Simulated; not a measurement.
Question: The actinium ion Ac58+, configuration [Ar] 3d10 4s2 4p1 (the NIST ground configuration). Method: scalar-relativistic Kohn-Sham, exchange-only LDA, spin-polarised, spherical densities, point nucleus; open shells are filled with parallel spins first (spin-orbit coupling, left out, can overturn this in heavy ions); computed with a radial shooting solver on a logarithmic mesh with Libxc functionals. Some entries of the table are withheld. Estimate them.

orbital  occ.  eigenvalue (hartree)  <r^2> (bohr^2)
1s up       1             -4060.082       0.0002869
1s down     1             -4060.024       0.0002869
2s up       1             -850.4798        0.004291
2s down     1             -850.4440        0.004291
2p up       3             -734.2781        0.003771
2p down     3             -734.2305        0.003771
3s up       1             -298.9982         0.02663
3s down     1             -298.9414         0.02662
3p up       3             -266.1260         0.02787
3p down     3             -266.0622         0.02786
3d up       5                   (1)         0.02278
3d down     5                   (2)         0.02277
4s up       1             -147.3305             (3)
4s down     1             -147.0422             (4)
4p up       1             -134.8876          0.1103
4p down     0             -134.5944          0.1102

Answer: 
(1) 3d up eigenvalue (hartree): -237.5602
(2) 3d down eigenvalue (hartree): -237.5034
(3) 4s up <r^2> (bohr^2): 0.1018
(4) 4s down <r^2> (bohr^2): 0.1018

The run behind this took 0.19 s of wall time on one thread (processor not recorded).
